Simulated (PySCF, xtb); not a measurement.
In(F)2(Me)(SH2) (CH5F2InS), SMILES S.[CH3][In]([F])[F] (of its parts, which are bonded in the computed structure), neutral, multiplicity 1.

Harmonic wavenumbers (cm⁻¹) from GFN2-xTB (xtb) at its own minimum, in rising order: 10, 49, 63, 87, 102, 129, 139, 169, 306, 324, 428, 446, 465, 687, 693, 1104, 1171, 1395, 1401, 2404, 2415, 3020, 3043, 3054.

What does B3LYP-D3(BJ)/def2-SVP (PySCF) give at its own minimum? (An estimate is asked for; the answer gives what the named calculation found.)

34, 63, 74, 106, 150, 154, 171, 292, 461, 469, 497, 577, 580, 740, 752, 1185, 1210, 1433, 1434, 2609, 2622, 3058, 3172, 3178. Paired by order, the mean absolute difference is 80 cm⁻¹ and the zero-point energies are 33.0 and 35.8 kcal/mol.
